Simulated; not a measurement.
Ar3+, configuration [Ne] 3s2 3p3. All-electron calculation, scalar-relativistic Kohn-Sham, PBE, spin-polarised, spherical densities, finite nucleus; open shells are filled with parallel spins first; Fermi nuclear charge, rms radius 3.4274 fm. Program: a radial shooting solver on a logarithmic mesh with Libxc functionals.

Normalised radial functions P(r) = r R(r), r in bohr:

r	2p up	3s up	3p down
0.004557	0.0039	0.0658	0.0014
0.005793	0.0062	0.0816	0.0022
0.007364	0.0098	0.1005	0.0034
0.009362	0.0155	0.1228	0.0054
0.012	0.0247	0.1494	0.0086
0.01525	0.0385	0.1780	0.0134
0.01939	0.0597	0.2082	0.0208
0.02484	0.0931	0.2385	0.0324
0.03158	0.1414	0.2629	0.0491
0.04015	0.2115	0.2762	0.0734
0.05104	0.3106	0.2704	0.1075
0.06541	0.4507	0.2340	0.1555
0.08315	0.6272	0.1598	0.2152
0.1057	0.8418	0.0422	0.2860
0.1355	1.0891	-0.1197	0.3633
0.1722	1.3226	-0.2934	0.4274
0.2189	1.5039	-0.4417	0.4577
0.2783	1.5782	-0.5068	0.4249
0.3566	1.4983	-0.4273	0.2964
0.4533	1.2653	-0.1821	0.0704
0.5763	0.9279	0.1941	-0.2336
0.7385	0.5626	0.6134	-0.5651
0.9388	0.2818	0.9106	-0.8133
1.193	0.1092	0.9834	-0.9089
1.517	0.0306	0.8162	-0.8208
1.944	0.0053	0.5080	-0.5915
2.472	0.0006	0.2382	-0.3398
3.142	0.0000	0.0794	-0.1466
4.026	0.0000	0.0162	-0.0423
5.119	0.0000	0.0020	-0.0081

2p up: eigenvalue -278.31 eV, 0 radial nodes, <r> = 0.376 bohr, 90 % of the charge inside 0.622 bohr. 3s up: eigenvalue -67.348 eV, 2 radial nodes at r = 0.113, 0.513 bohr, <r> = 1.29 bohr, 90 % of the charge inside 1.90 bohr. 3p down (empty): eigenvalue -47.076 eV, 1 radial node at r = 0.481 bohr, <r> = 1.41 bohr, 90 % of the charge inside 2.15 bohr.

Run time: the run behind this took 0.12 s of wall time on one thread (processor not recorded).
